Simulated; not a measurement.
Input file:

```yaml
crystal:
  lattice:
    - [7.14, 0.0, 0.0]
    - [0.0, 7.14, 0.0]
    - [0.0, 0.0, 7.14]
  atoms:
    - { symbol: C, position: [0.5028196, -6.2e-06, 0.0006322] }
    - { symbol: C, position: [0.6279357, 0.1200354, 0.1265445] }
    - { symbol: C, position: [0.7557801, 0.2420889, 0.0019876] }
    - { symbol: C, position: [0.8749229, 0.3803175, 0.1255802] }
    - { symbol: C, position: [0.7521249, -0.0035836, 0.2459224] }
    - { symbol: C, position: [0.8758919, 0.1235866, 0.3774739] }
    - { symbol: C, position: [-0.0005806, -0.007469, -0.001896] }
    - { symbol: C, position: [0.1252531, 0.1229827, 0.1138761] }
    - { symbol: C, position: [0.2477948, 0.2524679, -0.001397] }
    - { symbol: C, position: [0.3758097, 0.3776549, 0.1246707] }
    - { symbol: C, position: [0.4994278, 0.4972551, -0.0075369] }
    - { symbol: C, position: [0.6206051, 0.6282446, 0.1168869] }
    - { symbol: Si, position: [0.8785352, 0.8814859, 0.1215557] }
    - { symbol: C, position: [0.2484707, 0.0080766, 0.2487706] }
    - { symbol: C, position: [0.3699061, 0.1232095, 0.372108] }
    - { symbol: C, position: [0.4963088, 0.2547683, 0.2510204] }
    - { symbol: C, position: [0.6257815, 0.3762661, 0.3758254] }
    - { symbol: C, position: [0.7432581, 0.5014911, 0.2501299] }
    - { symbol: C, position: [0.8752526, 0.6279114, 0.3730199] }
    - { symbol: C, position: [0.4988816, 0.00044, 0.4988606] }
    - { symbol: C, position: [0.6213849, 0.1265686, 0.6267702] }
    - { symbol: C, position: [0.7477814, 0.2431299, 0.5040325] }
    - { symbol: C, position: [0.8770321, 0.377778, 0.6224915] }
    - { symbol: C, position: [0.7581405, 0.0002574, 0.7515185] }
    - { symbol: C, position: [0.8689464, 0.1259488, 0.8801396] }
    - { symbol: C, position: [0.0007798, 0.5000119, -0.0013345] }
    - { symbol: C, position: [0.1259931, 0.6289485, 0.1199962] }
    - { symbol: C, position: [0.2471362, 0.7586625, 0.0013069] }
    - { symbol: C, position: [0.3751946, 0.8761894, 0.1292661] }
    - { symbol: C, position: [-0.0011087, 0.2532452, 0.245549] }
    - { symbol: C, position: [0.133683, 0.3773558, 0.3707407] }
    - { symbol: C, position: [0.2494088, 0.494555, 0.2505141] }
    - { symbol: C, position: [0.3750891, 0.6198186, 0.371794] }
    - { symbol: C, position: [0.5040635, 0.7521243, 0.2550169] }
    - { symbol: C, position: [0.6213726, 0.8662895, 0.3738269] }
    - { symbol: C, position: [0.0026402, 0.0024052, 0.5025186] }
    - { symbol: C, position: [0.1266404, 0.124205, 0.6344515] }
    - { symbol: C, position: [0.2498978, 0.2443442, 0.5015336] }
    - { symbol: C, position: [0.3720843, 0.3731227, 0.6285327] }
    - { symbol: C, position: [0.5021088, 0.4999397, 0.5008501] }
    - { symbol: C, position: [0.6192104, 0.6177376, 0.6243462] }
    - { symbol: C, position: [0.7506618, 0.7504609, 0.5012611] }
    - { symbol: C, position: [0.8721639, 0.8796244, 0.623957] }
    - { symbol: C, position: [0.2493548, -0.0017391, 0.7547684] }
    - { symbol: C, position: [0.3762034, 0.1204169, 0.8736148] }
    - { symbol: C, position: [0.4972665, 0.2522832, 0.7438387] }
    - { symbol: C, position: [0.6199231, 0.3746235, 0.8738007] }
    - { symbol: C, position: [0.753419, 0.5015309, 0.7365386] }
    - { symbol: C, position: [0.8732258, 0.6264264, 0.875592] }
    - { symbol: C, position: [-0.0023348, 0.7463331, 0.2446095] }
    - { symbol: C, position: [0.1308721, 0.8748538, 0.3762137] }
    - { symbol: C, position: [-0.0003891, 0.4996316, 0.5016517] }
    - { symbol: C, position: [0.1245317, 0.6290305, 0.6200603] }
    - { symbol: C, position: [0.2452429, 0.7527106, 0.5013136] }
    - { symbol: C, position: [0.3814428, 0.8799641, 0.6232452] }
    - { symbol: C, position: [-0.0031766, 0.2508265, 0.7513394] }
    - { symbol: C, position: [0.1338069, 0.3709967, 0.8716317] }
    - { symbol: C, position: [0.2511324, 0.4979169, 0.7499721] }
    - { symbol: C, position: [0.3738671, 0.6216177, 0.8746821] }
    - { symbol: C, position: [0.5079021, 0.7408257, 0.7503338] }
    - { symbol: C, position: [0.6265297, 0.8714098, 0.8763832] }
    - { symbol: C, position: [-0.0001027, 0.7545817, 0.7516899] }
    - { symbol: C, position: [0.1284042, 0.8701233, 0.8690044] }
basis:
  ecutwfc: 420.0
kpoints:
  mp_grid: { grid: [2, 2, 2] }
hamiltonian:
  xc: pbe
  pseudopotentials: { kind: paw, paw: { folder: soft_1 } }
scf:
  occupations: { method: gaussian, width: 0.05 }
  lower_state_search: "off"
relax:
  f_tol: 0.03
  max_steps: 60
  adjacent_minimum: "off"
output:
  write_density: true
  write_potential: true
  elf: true
  volumetric_format: npy
```

Launched with:

```bash
$ dft run input.yaml --threads 4 --pin off --max-ram 10240MiB --backend cpu --events-out ev --progress --plain --runs-dir out
```

Hardware: 4 threads of Arm Neoverse V1, with other jobs on the host.

Question: Roughly how long does this run take, and how much memory?

Answer: 78 s, with a peak of 1.8 GiB, for 7 ionic steps.
